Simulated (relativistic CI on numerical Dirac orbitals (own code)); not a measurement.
Slater and spin-orbit integrals, Og¹⁰⁸⁺

Method of calculation: Dirac-Coulomb-Breit CI, KLI orbitals optimised for each configuration, QED by a radiative potential, unscaled Slater integrals (own radial code, finite nucleus).

Slater integrals F^k, G^k are unscaled and averaged over j, outside the closed core 1s2; ζ comes from projecting the Hamiltonian with its Breit term on Σ l·s of the shell.

- 2s2 2p5 3s: ζ(2p) = 8.0634e+07, G^1(2p,3s) = 319530 cm⁻¹; <r>(2p) = 0.03629, <r^2>(2p) = 0.001688, <r>(3s) = 0.09062, <r^2>(3s) = 0.009563 (bohr units).
- 2s2 2p5 3p: ζ(2p) = 8.0664e+07, F^2(2p,3p) = 735070, G^0(2p,3p) = 368330, G^2(2p,3p) = 343360, ζ(3p) = 2.292e+07 cm⁻¹; <r>(2p) = 0.0363, <r^2>(2p) = 0.001689, <r>(3p) = 0.09655, <r^2>(3p) = 0.01105 (bohr units).
- 2s2 2p5 3d: ζ(2p) = 8.0742e+07, F^2(2p,3d) = 811370, G^1(2p,3d) = 722440, G^3(2p,3d) = 415170, ζ(3d) = 2.3727e+06 cm⁻¹; <r>(2p) = 0.03629, <r^2>(2p) = 0.001688, <r>(3d) = 0.09008, <r^2>(3d) = 0.009375 (bohr units).

Averages of the first 10 configurations, taken without configuration mixing, which lowers the lowest level and can move excited configurations by several eV; other configurations of the list can lie among them:

| Configuration | Parity | States | Average energy above the lowest level (eV) |
| --- | --- | --- | --- |
| 2s2 2p6 | even | 1 | 4.6 |
| 2s2 2p5 3s | odd | 12 | 24681.0 |
| 2s2 2p5 3p | even | 36 | 27787.4 |
| 2s2 2p5 3d | odd | 60 | 29942.3 |
| 2s 2p6 3s | even | 4 | 35524.8 |
| 2s2 2p5 4s | odd | 12 | 35978.6 |
| 2s2 2p4 3s2 | even | 15 | 49593.5 |
| 2s2 2p5 4p | even | 36 | 37236.4 |
| 2s2 2p5 4d | odd | 60 | 38114.5 |
| 2s2 2p5 4f | even | 84 | 38369.5 |

Timing: the calculation behind this needed 1.8 s of wall time on one thread (processor not recorded).
